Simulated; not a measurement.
The numbers below are computed, except where a source is named.
Excited configurations of No XLIV: one electron is placed in a higher orbital outside [Kr] 4d10 4f12. The ground configuration is [Kr] 4d10 4f13. Code: a radial shooting solver on a logarithmic mesh with Libxc functionals. Model: scalar-relativistic Kohn-Sham, BLYP, spin-polarised, spherical densities, point nucleus; open shells are filled with parallel spins first (spin-orbit coupling, left out, can overturn this in heavy ions). Excitation = E - E(ground); binding = E(ion) - E, where the ion is the core of charge +44; n* = 44/sqrt(2 binding) in atomic units. These energies are relativistic, and a one-electron ion of charge +44 with no core already has n* below n in this formula (scalar-relativistic equation, point nucleus: 5s 4.955, 5p 4.973, 5d 4.987, 5f 4.993, 6s 5.954, 6p 5.972, 6d 5.986, 6f 5.992, 7s 6.953, 7p 6.971, 7f 6.991). The quantum defect is therefore taken as that value minus n*, so that it holds no relativistic shift of the bare ion.

| outer orbital | excitation (eV) | binding (eV) | quantum defect | eigenvalue (eV) | <r> (bohr) |
|---|---|---|---|---|---|
| 5s | 297.47 | 1869.4 | 1.201 | -1848.2 | 0.4900 |
| 5p | 513.34 | 1653.5 | 0.982 | -1634.3 | 0.5322 |
| 5d | 707.73 | 1459.2 | 0.738 | -1440.6 | 0.5601 |
| 5f | 893.47 | 1273.4 | 0.445 | -1254.6 | 0.5728 |
| 6s | 1007.8 | 1159.1 | 1.186 | -1147.4 | 0.7840 |
| 6p | 1115.1 | 1051.8 | 0.968 | -1041.2 | 0.8427 |
| 6d | 1215.5 | 951.36 | 0.724 | -941.03 | 0.8887 |
| 6f | 1311.7 | 855.23 | 0.442 | -844.90 | 0.9207 |
| 7s | 1374.7 | 792.18 | 1.186 | -784.25 | 1.142 |
| 7p | 1436.6 | 730.31 | 0.965 | -722.86 | 1.218 |
| 7f | 1552.2 | 614.73 | 0.445 | -607.61 | 1.333 |

The Delta-SCF ionisation energy is 2166.9 eV (NIST Atomic Spectra Database: 2010 eV, theoretical). Self-interaction in the functional shifts the binding energies and quantum defects, so they are the method's values and not measured ones. Open shells are spherical and high-spin; term and fine-structure splittings are not resolved. Spin-orbit splitting is averaged out at the scalar-relativistic level.

Run times: 13 timed runs behind this took 0.25 to 0.38 s of wall time each (median 0.28 s), on one thread (processor not recorded).
